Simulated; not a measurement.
All-electron atom: the titanium ion Ti4+ in [Ne] 3s1 3p6 4s1 (not the ground configuration). All-electron calculation, scalar-relativistic Kohn-Sham, BLYP, spin-polarised, spherical densities, finite nucleus; open shells are filled with parallel spins first; Fermi nuclear charge, rms radius 3.5921 fm. Program: a radial shooting solver on a logarithmic mesh with Libxc functionals.

Local quantities along the radius. ELF = 1/(1 + alpha^2) is the electron localisation function; alpha = (tau - tau_W)/tau_unif compares the Pauli kinetic energy density with that of the uniform gas (summed over spins). tau is taken from the large components.

```
   r/bohr * ELF (the largest magnitude, 1, reaches the edge; | marks zero)
 0.003362 |                                                      *
 0.004343 |                                                      *
  0.00561 |                                                      *
 0.007247 |                                                      *
 0.009362 |                                                      *
  0.01209 |                                                      *
  0.01562 |                                                      *
  0.02018 |                                                      *
  0.02607 |                                                      *
  0.03367 |                                                      *
  0.04349 |                                                     *
  0.05618 |                                                 *
  0.07258 |                                    *
  0.09375 |                  *
   0.1211 |               *
   0.1564 |                          *
   0.2021 |                                        *
    0.261 |                                             *
   0.3372 |                                         *
   0.4356 |                *
   0.5626 |      *
   0.7268 |                              *
   0.9388 |                                            *
    1.213 |                                     *
    1.567 |             *
    2.024 |            *
    2.614 |                                              *
    3.377 |                                                      *
    4.362 |                                                      *
    5.634 |                                                      *
```

On this mesh the ELF has minima near r = 0.11, 0.56, 1.8 bohr, which separate the shells, and maxima near 0.26 (0.84), 0.94 (0.82).

Self-consistent cycle (total energy in hartree, residual of the potential): 1: -845.532011, 6e+00; 2: -846.866680, 4e+00; 3: -847.612351, 2e-01; 4: -847.613945, 8e-02; 5: -847.614253, 2e-03; 6: -847.614250, 9e-04; 7: -847.614250, 6e-04; 8: -847.614250, 5e-04; 9: -847.614251, 6e-05; 10: -847.614251, 1e-05; 11: -847.614251, 8e-06; 12: -847.614251, 3e-06; 13: -847.614251, 1e-06; 14: -847.614251, 6e-06; 15: -847.614251, 2e-06; 16: -847.614251, 9e-08; 17: -847.614251, 3e-08; 18: -847.614251, 8e-09; 19: -847.614251, 4e-08; 20: -847.614251, 6e-09; 21: -847.614251, 2e-09.

Run time: the calculation behind this took 0.21 s of wall time on one thread (processor not recorded).
